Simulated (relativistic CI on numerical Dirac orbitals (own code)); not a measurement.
**Slater and spin-orbit integrals, At XXXIII**

These numbers are calculated, not measured: Dirac-Coulomb-Breit CI, KLI orbitals optimised for each configuration, model QED, unscaled Slater integrals (own radial code, finite nucleus).

Slater integrals F^k, G^k are unscaled and averaged over j, outside the closed core [Ar] 3d10 4p6 4d10; ζ comes from projecting the Hamiltonian with its Breit term on Σ l·s of the shell.

- 4s²4f⁷: F^2(4f,4f) = 288670, F^4(4f,4f) = 188030, F^6(4f,4f) = 137460, ζ(4f) = 18222 cm⁻¹; <r>(4f) = 0.3627, <r^2>(4f) = 0.1509 (bohr units).
- 4s²4f⁶5s: F^2(4f,4f) = 291240, F^4(4f,4f) = 189810, F^6(4f,4f) = 138800, ζ(4f) = 18592, G^3(4f,5s) = 39702 cm⁻¹; <r>(4f) = 0.36, <r^2>(4f) = 0.1486, <r>(5s) = 0.651, <r^2>(5s) = 0.4725 (bohr units).
- 4s²4f⁵5s²: F^2(4f,4f) = 294000, F^4(4f,4f) = 191730, F^6(4f,4f) = 140230, ζ(4f) = 18966 cm⁻¹; <r>(4f) = 0.3571, <r^2>(4f) = 0.1461 (bohr units).

Averages of the first 5 configurations, taken without configuration mixing, which lowers the lowest level and can move excited configurations by several eV; other configurations of the list can lie among them:

```
Configuration  Parity  States  Average energy above the lowest level (eV)
       4s²4f⁷     odd    3432                                        39.1
     4s²4f⁶5s    even    6006                                       231.3
    4s²4f⁵5s²     odd    2002                                       435.9
        4s4f⁸    even    6006                                       888.2
          4f⁹     odd    2002                                      1740.2
```

Cost: the run behind this took 1 s of wall time on one thread (processor not recorded).
